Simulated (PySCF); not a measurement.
Al(F)(Me)2(NH3) (C₂H₉AlFN), SMILES N.[CH3][Al]([CH3])[F] (of its parts, which are bonded in the computed structure), neutral, multiplicity 1.

Geometry optimised at PBE0-D3(BJ)/def2-SVP. The structure was generated by enumeration; whether it is a known compound was not checked.

Two levels are set side by side: PBE/def2-TZVP (PySCF) and CAM-B3LYP/def2-TZVP (PySCF). Same geometry, gas phase. Differences are taken from unrounded values.

```csv
quantity,PBE
orbital gap (eV),4.73
highest occupied level (eV),-5.73
lowest empty level (eV),-1.00
dipole moment (D),5.26
mean polarisability (bohr³),62.2
```

Question: These are the PBE values. What does CAM-B3LYP give? (The exact figures need the calculation; the answer reports its results.)

Answer: 
```tsv
quantity	CAM-B3LYP	PBE minus CAM-B3LYP
orbital gap (eV)	8.98	-4.25
highest occupied level (eV)	-8.43	2.70
lowest empty level (eV)	0.55	-1.55
dipole moment (D)	5.39	-0.13
mean polarisability (bohr³)	58.6	3.6
```

PBE's occupied levels lie high since its potential decays too fast outside the molecule; exact exchange lowers them and widens the gap. Loosely held outer electrons make PBE densities more polarisable. Differences between two approximate levels are no errors against the true value.

Rough cost on one machine, each run with all the roots and properties that it gave: CAM-B3LYP against PBE within a factor of 2.
